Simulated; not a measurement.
Reaction: BOF (SMILES B(F)=O) → F (doublet) + BO (SMILES O=[B], doublet) (the B-F bond breaks)
Each species at its own B3LYP-D3(BJ)/def2-TZVP minimum.

Total energies in hartree. Open shells are spin-unrestricted; no spin-orbit coupling. Correlated methods leave the cores frozen. No relativity. The UHF reference of BO ([B]=O, doublet) is spin-contaminated (<S^2> up to 0.05 over the pure value in the sets run).

```tsv
species	HF/cc-pVTZ	CCSD(T)/cc-pVTZ	HF/cc-pVQZ	CCSD(T)/cc-pVQZ	CCSDT(Q)/cc-pVTZ
1: BOF (SMILES O=BF)	-199.15531	-199.74393	-199.17166	-199.80653	-199.74522
2: F (doublet)	-99.40552	-99.62036	-99.41377	-99.65026	-99.62061
3: BO (SMILES O=[B], doublet)	-99.55653	-99.86995	-99.56439	-99.89920	-99.87157
```

Task: Work out the bond dissociation energy (enthalpy at 298 K, B3LYP-D3(BJ) rigid-rotor harmonic-oscillator terms) in kJ/mol: take Hartree-Fock from cc-pVQZ, extrapolate the CCSD(T) correlation energy as X^-3 (X = 3, 4), and add CCSDT(Q) - CCSD(T) in cc-pVTZ. The further terms named in the bracket sum to -0.00323 hartree. 1 hartree = 2625.5 kJ/mol.

Result: 
Species 1: correlation (64·(-0.63487) - 27·(-0.58862))/37 = -0.66862; step -0.00129; E1 = -199.17166 + (-0.66862) + (-0.00129) = -199.84157
Species 2: correlation (64·(-0.23649) - 27·(-0.21484))/37 = -0.25229; step -0.00025; E2 = -99.41377 + (-0.25229) + (-0.00025) = -99.66631
Species 3: correlation (64·(-0.33481) - 27·(-0.31342))/37 = -0.35042; step -0.00162; E3 = -99.56439 + (-0.35042) + (-0.00162) = -99.91643
-1·E1 +1·E2 +1·E3 -0.00323 = 0.25560 hartree = 671.1 kJ/mol.
